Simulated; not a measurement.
Reactions of C5H8, SMILES `CC=C=CC`.

Calculated with an electronic-structure code (gas phase, PBE0-D4/def2-TZVP geometries, no zero-point term in ΔE). CBS: MP2 limit from def2 TZ/QZ plus the TZ coupled-cluster correction, frozen cores. This one scheme is used for every species, atoms too. Functionals use def2-TZVPP. No spin–orbit coupling; open shells (•) take unrestricted orbitals. Spin–orbit coupling would lower the free atoms: a little for C. Elements past krypton have def2 core potentials. Bonds to Sb, Se are less sure, by a few kJ/mol each and by 10 to 20 or more in all where they break to atoms, as the def2 sets lack core-valence functions. Scalar relativity is left out up to krypton. One conformer a species, not always the lowest. Close contacts that the SMILES don't draw, and that count in the energies: O···B 1.66 Å in `BC(O)O`; O···B 1.65 Å in `BC(O)OC`.

| reaction | CCSD(T)/CBS(def2) (kJ/mol) |
| --- | --- |
| `CC=C=CC` → `C=CC1CC1` | -12 |
| `CC=C=CC` → `C=CCC=C` | ? |
| `CC=C=CC` + `BC(O)O` → `BC(O)OC` + `C=C=CC` | 46 |
| `CC=C=CC` → `C=C=CCC` | 7 |
| `CC=C=CC` → `C1C[C@H]2C[C@@H]12` | ? |
| `CC=C=CC` → 5 C• + 8 H• | ? |
| `CC=C=CC` + `[NH2][SbH][OH]` → `C[O][SbH][NH2]` + `C=C=CC` | 59 |
| `CC=C=CC` + `C[SiH](F)[SeH]` → `C[Si](C)(F)[SeH]` + `C=C=CC` | -42 |
| `CC=C=CC` → `CC1=CC1C` | 76 |
| `CC=C=CC` → `C1=CCCC1` | -107 |

Question: Fill in the missing values. (Estimate.)

Answer: Computed: `CC=C=CC` → `C=CCC=C`: -30.9 kJ/mol; `CC=C=CC` → `C1C[C@H]2C[C@@H]12`: +15.9 kJ/mol; `CC=C=CC` → 5 C• + 8 H•: +5412.1 kJ/mol.

Largest T1 diagnostic: 0.014, for `[NH2][SbH][OH]`.

Wall-clock times of runs on species here (7 to 13 atoms): PBE0-D4/def2-TZVPP single point (14 runs), 1 to 4.5 s each on 2 to 4 threads, plus one NVIDIA H100 GPU for one of the runs; PBE0-D4/def2-TZVP vibrational analysis (12 runs), 53 s to 3 min each on 2 to 4 threads, plus one NVIDIA H100 GPU for one of the runs. They ran on various AMD EPYC, Arm Neoverse and Intel Xeon processors (where recorded). Some hosts and some GPUs were shared, so the times are rough. The program was a development build.
